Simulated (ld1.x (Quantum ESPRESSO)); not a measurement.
## Pseudopotential generation for bromine (Br): PAW, PBE, scalar-relativistic.

bromine (Br), PAW, made with ld1.x (Quantum ESPRESSO) 7.5 (PBE, scalar-relativistic). Core [Ar], reference 3d10 4s2 4p4.5 (charge +0.5). Waves: 4s (bound): rcut 1.15, rcutus 1.50 bohr; 4s channel at -0.35 Ry: rcut 1.15, rcutus 1.50 bohr; 4p (bound): rcut 1.15, rcutus 1.50 bohr; 4p channel at 0.6 Ry: rcut 1.15, rcutus 1.50 bohr; 3d (bound): rcut 0.95, rcutus 1.15 bohr; 3d channel at -4.3 Ry: rcut 0.95, rcutus 1.15 bohr; 4f channel at -0.05 Ry: rcut 0.90, rcutus 1.20 bohr. Local part: all-electron potential smoothed inside 0.90 bohr (lloc = -2). Core correction: a·sin(br)/r model core, default radius (core density twice the valence density). Augmentation charge: BESSEL, radius 0.65 bohr.

Does the generator finish with these settings?

No. ld1.x (Quantum ESPRESSO) 7.5 stopped with "compute_chi: chi too large beyond r_c": the function χ = (ε − T − V_loc)φ does not vanish beyond the cutoff radius.

The calculation behind this lasted 0.09 s of wall time on one thread (processor not recorded).
